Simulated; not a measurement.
The numbers below are computed, except where a source is named.
The titanium ion Ti4+, configuration [Ne] 3s1 3p6 4f1 (not the ground configuration).

Level of theory: scalar-relativistic Kohn-Sham, OLYP, spin-unpolarised, spherical densities, point nucleus (a radial shooting solver on a logarithmic mesh with Libxc functionals).

Energy parts (eV):
total: -23042.344
kinetic: 23240.631
electron-nucleus: -53586.702
Hartree: 8395.774
exchange-correlation: -1092.047

Orbitals (lengths in bohr, moments of r in powers of bohr; <r^-3> diverges for s and p1/2):
orbital  occ.  eigenvalue (eV)   <r^-3>
1s          2        -4941.741        -
2s          2        -611.3832        -
2p          6        -518.7925    265.4
3s          1        -126.9307        -
3p          6        -101.9200    36.07
3d          0         -63.9324    3.515
4s          0         -42.1862        -
4f          1         -18.8803  0.07038

The highest occupied level is 4f at -18.880 eV. The configuration is held as typed, so some empty levels lie below it. Summed over all electrons, <r^2> = 21.60 bohr^2, which gives a Langevin (diamagnetic) susceptibility term of -17.1 x 10^-6 cm^3/mol. The density falls to 0.001 e/bohr^3 at r = 4.17 bohr.

Cost: the calculation behind this took 0.11 s of wall time on one thread (processor not recorded).
